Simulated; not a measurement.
Input:
A basis named .json is the Basis Set Exchange file of that set.

Input:
```yaml
crystal:
  periodic: [false, false, false]
  atoms:
    - {symbol: Cs, position_ang: [-0.00000000, -0.00000000, -1.77065809]}
    - {symbol: I, position_ang: [0.00000000, 0.00000000, 1.83747538]}
basis:
  gaussian:
    orbitals: def2-QZVPPD.json
total_charge: -1
magnetization: {spin_polarized: true, initial_magnetization: 1}
correlation: {method: ccsd_t, electrons: outside_noble_gas}
```

**Question.** Which total energy does the run end on?

**Answer.** -316.82434 Eh (CCSD(T)/def2-QZVPPD). The basis has 153 functions.
